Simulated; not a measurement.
Gas-phase electronic energies from the program, PBE0-D4/def2-TZVP geometries. CCSD(T)/CBS adds triple-zeta CCSD(T) − MP2 to the extrapolated MP2 energy (def2 sets, frozen cores). This one scheme is used for every species. Functionals use def2-TZVPP. B3LYP here is the variant with VWN-RPA as its local correlation; programs differ in this. For Ge outer-core shells are correlated without core-valence functions, which leaves a few kJ/mol of doubt a bond. Scalar relativity is left out up to krypton. Each species was taken in one conformer, which may not be the lowest.

Consider the formal exchange of groups at a B–Al bond: `[CH3][AlH][B](F)[GeH3]` + CH₄ → `C[B](F)[GeH3]` + `[CH3][AlH2]`.

Q: Is it downhill or uphill in electronic energy at CCSD(T)/CBS, and by how much? (An estimate is asked.)

A: the program gave: Downhill: ΔE = -11.2 kcal/mol.

Q: What do these levels give: ωB97X-V, ωB97M-V, B2PLYP, PBE, r2SCAN, B3LYP, CCSD/def2-TZVPP, HF/def2-QZVPP, MP2/def2-QZVPP, HF/CBS(def2), MP2/CBS(def2), CCSD/CBS(def2)? (Estimate.)

A: the program gave: ωB97X-V -12.1, ωB97M-V -12.9, B2PLYP -12.2, PBE -10.2, r2SCAN -12.1, B3LYP -11.8, CCSD/def2-TZVPP -11.8, HF/def2-QZVPP -14.0, MP2/def2-QZVPP -12.9, HF/CBS(def2) -14.0, MP2/CBS(def2) -12.8, CCSD/CBS(def2) -11.6 kcal/mol.

Largest T1 diagnostic among the species: 0.013.

In def2-TZVPP, CCSD(T) changes the Hartree–Fock value by +2.6 kcal/mol (the triples alone add +0.4 kcal/mol) and MP2 changes it by +1.0 kcal/mol. From PBE to PBE0 (25 % exact exchange), in def2-TZVPP and without D4, ΔE moves by −1.2 kcal/mol.

Wall times of runs on species here (5 to 12 atoms): PBE0-D4/def2-TZVPP single point (4 runs), 0.25 to 3.8 s each on 2 to 4 threads; wB97M-V/def2-TZVPP single point (4 runs), 0.9 to 13 s each on 2 to 4 threads; MP2/def2-QZVPP single point (2 runs), 8.5 to 37 s each on 4 threads; CCSD(T)/def2-QZVPP single point (2 runs), 4.8 s to 6.2 min each on 2 threads. They ran on AMD EPYC 7B13 or AMD EPYC 9R45 (where recorded). Some hosts were shared, and the program was a development build.
